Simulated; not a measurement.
Consider the isomerisation: `CCCBN` → `BN(C)CC`.

Program: an electronic-structure code. Geometries: PBE0-D4/def2-TZVP. ΔE: electronic, gas phase. CBS: MP2 limit from def2 TZ/QZ plus the TZ coupled-cluster correction, frozen cores. Functionals use def2-TZVPP. B3LYP here is the variant with VWN-RPA as its local correlation; programs differ in this. Each species was taken in one conformer, which may not be the lowest.

```
             level  ΔE (kJ/mol)  difference from CCSD(T)/CBS
            PBE-D4         79.0                         -1.9
         r2SCAN-D4         82.6                          1.7
           PBE0-D4         82.3                          1.4
          B3LYP-D4         77.7                         -3.2
           ωB97X-V         79.1                         -1.8
           ωB97M-V         82.9                          2.0
            B2PLYP         80.5                         -0.4
               PBE         81.1                          0.2
            r2SCAN         83.1                          2.2
              PBE0         84.0                          3.1
             B3LYP         81.1                          0.2
     HF/def2-TZVPP         83.9                          3.0
    MP2/def2-TZVPP         81.2                          0.3
SCS-MP2/def2-TZVPP         77.7                         -3.2
   CCSD/def2-TZVPP         80.6                         -0.3
CCSD(T)/def2-TZVPP         78.4                         -2.5
     HF/def2-QZVPP         83.6                          2.7
    MP2/def2-QZVPP         82.5                          1.6
SCS-MP2/def2-QZVPP         79.2                         -1.7
      HF/CBS(def2)         83.5                          2.6
     MP2/CBS(def2)         83.6                          2.7
    CCSD/CBS(def2)         83.0                          2.1
       CCSD(T)/CBS         80.9                            0
```

Largest T1 diagnostic among the species: 0.012.

The D4 term adds −3.4 kJ/mol with B3LYP and −1.7 kJ/mol with PBE0; it sums over pairs of atoms, weighted by their polarisabilities, and B3LYP, whose exchange is more repulsive, gets the larger term.

CCSD(T)/CBS has its own doubt, a few kJ/mol and more with outer-core shells, so smaller differences from it don't rank the levels.

Wall times of runs on species here (15 atoms): PBE0-D4/def2-TZVPP single point (2 runs), 2.5 to 10 s each; r2SCAN-D4/def2-TZVPP single point (2 runs), 4.2 to 12 s each; wB97X-V/def2-TZVPP single point (2 runs), 7 to 20 s each; B97M-V/def2-TZVPP single point, 23 s; MP2/def2-QZVPP single point (2 runs), 25 to 73 s each; PBE0-D4/def2-TZVP vibrational analysis, 17 min. They ran on 4 threads of Arm Neoverse V2 or Intel Xeon at 2.5 GHz. The hosts were shared, and the program was a development build.
